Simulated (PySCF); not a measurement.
Compound: C4H7ClO2Si.
SMILES with atom numbers: `[CH3:1][O:2]/[C:3]([SiH3:4])=[CH:5]\[C:6](=[O:7])[Cl:8]` (hydrogens: H9, H10, H11 on C1; H12, H13, H14 on Si4; H15 on C5)

Cartesian coordinates in Å at the GFN2-xTB level; atoms count from 1:
```
atom  x, y, z in Å
C1     0.5172    2.0664    0.1766
O2     0.9023    0.8004   -0.3521
C3     0.2534   -0.3425   -0.2261
Si4    1.3200   -1.5977   -1.2031
C5    -0.8979   -0.7233    0.3912
C6    -1.8756   -0.0105    1.1565
O7    -1.9684    1.1324    1.5003
Cl8   -3.1863   -1.1252    1.6614
H9     0.3959    2.7475   -0.6677
H10   -0.4003    2.0254    0.7554
H11    1.3393    2.4173    0.8030
H12    1.3309   -1.1450   -2.5919
H13    0.7279   -2.9265   -1.0749
H14    2.6621   -1.5377   -0.6312
H15   -1.1250   -1.7730    0.2807
```

Method: TDDFT wB97X-D/def2-SVPD, vertical, gas phase, core orbitals frozen in the response (PySCF). GFN2-xTB frequencies show an imaginary mode (72i cm⁻¹), so this geometry is no minimum at that level.

Orbital energies (eV): HOMO-3 -11.03, HOMO-2 -10.90, HOMO-1 -10.12, HOMO -9.52, LUMO -0.46, LUMO+1 1.60, LUMO+2 1.95.

Problem. Among the lowest singlets, which states do these configurations lead, and at what energies: HOMO-2→LUMO, HOMO→LUMO, HOMO-1→LUMO, HOMO→LUMO+1?

Solution. 

| state | leading configuration | weight | Δε (eV) | E (eV) | E − Δε (eV) | f | other configurations |
| --- | --- | --- | --- | --- | --- | --- | --- |
| S1 | HOMO-1→LUMO | 0.91 | 9.66 | 4.54 | -5.13 | 0.0004 | – |
| S2 | HOMO→LUMO | 0.97 | 9.06 | 5.10 | -3.96 | 0.438 | – |
| S3 | HOMO-2→LUMO | 0.89 | 10.44 | 5.73 | -4.71 | 0.0028 | – |
| S6 | HOMO→LUMO+1 | 0.86 | 11.12 | 6.80 | -4.32 | 0.0095 | – |

E − Δε runs from -5.13 to -3.96 eV. By orbital difference alone the order would be S2, S1, S3, S6. Δε is the difference of the two orbital energies.

H and L stand for HOMO and LUMO. The other states: S4 6.36 eV, f 0.015, H-3→L (86%); S5 6.38 eV, f 0.0006, H-4→L (87%); S7 7.54 eV, f 0.0014, H→L+2 (29%), H→L+3 (24%), H-7→L (15%); S8 7.58 eV, f 0.0054, H-7→L (33%), H-6→L (25%), H→L+3 (13%).

Problem. Which computed triplets share their leading configuration (75% or more) with a singlet, and how far apart are the partners?

Solution. 

```json
{"configuration": "HOMO→LUMO", "triplet": "T1", "E(T) (eV)": "3.32", "singlet": "S2", "E(S) (eV)": "5.10", "E(S) − E(T) (eV)": "+1.78"}
{"configuration": "HOMO-1→LUMO", "triplet": "T2", "E(T) (eV)": "4.19", "singlet": "S1", "E(S) (eV)": "4.54", "E(S) − E(T) (eV)": "+0.34"}
```

The 3 triplets are Tamm–Dancoff values, the singlets full response.

Summed over the main configurations (up to three a state, each over 8%) of all 8 singlets, the electron leaves HOMO with weight 2.50, HOMO-1 with weight 0.91, HOMO-2 with weight 0.89 and HOMO-4 with weight 0.87.

One conformer stands for the species.

Timing: the TDDFT wB97X-D/def2-SVPD run behind this (15 atoms in its input) needed 54 s (wall time) on one thread of Arm Neoverse V1, with a peak memory of 1 GiB. The host was shared with other jobs, which can slow a run.
